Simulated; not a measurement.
CH7FSiSn can be A, `[CH3][SnH]([F])[SiH3]`, or B, `C[SiH2][SnH2][F]`.

Calculated with an electronic-structure code (gas phase, PBE0-D4/def2-TZVP geometries, no zero-point term in ΔE). CBS: MP2 limit from def2 TZ/QZ plus the TZ coupled-cluster correction, frozen cores. DFT in def2-TZVPP. B3LYP here is the variant with VWN-RPA as its local correlation; programs differ in this. def2 core potentials past Kr. For Sn outer-core shells are correlated without core-valence functions, which leaves a few kJ/mol of doubt a bond. One conformer a species, not always the lowest.

Task: Which isomer does CCSD(T)/CBS put lower? Give the gap. (An estimate is asked.)

Result: The calculation gave: B, by 1.0 kcal/mol.

Task: Give E(B) − E(A) in kcal/mol with HF/def2-TZVPP, B3LYP, MP2/def2-TZVPP, B2PLYP, ωB97M-V, CCSD/def2-TZVPP, B3LYP-D4. (Estimate.)

Result: The calculation gave: HF/def2-TZVPP -2.3, B3LYP -2.0, MP2/def2-TZVPP -0.9, B2PLYP -1.6, ωB97M-V -2.6, CCSD/def2-TZVPP -1.4, B3LYP-D4 -2.3. None reverses the order clearly.

Largest T1 diagnostic: 0.013.

In def2-TZVPP, CCSD(T) changes the Hartree–Fock value by +1.1 kcal/mol (the triples alone add +0.2 kcal/mol) and MP2 changes it by +1.4 kcal/mol.

Wall-clock times of runs on species here (11 atoms): PBE0-D4/def2-TZVPP single point (2 runs), 1.1 to 3.1 s each; B97M-V/def2-TZVPP single point, 6.5 s; PBE0-D4/def2-TZVP relaxation (2 runs), 20 to 41 s each; PBE0-D4/def2-TZVP vibrational analysis, 2.2 min. They ran on 4 threads of AMD EPYC 7B13 or AMD EPYC 9R45. The hosts were shared, and the program was a development build.
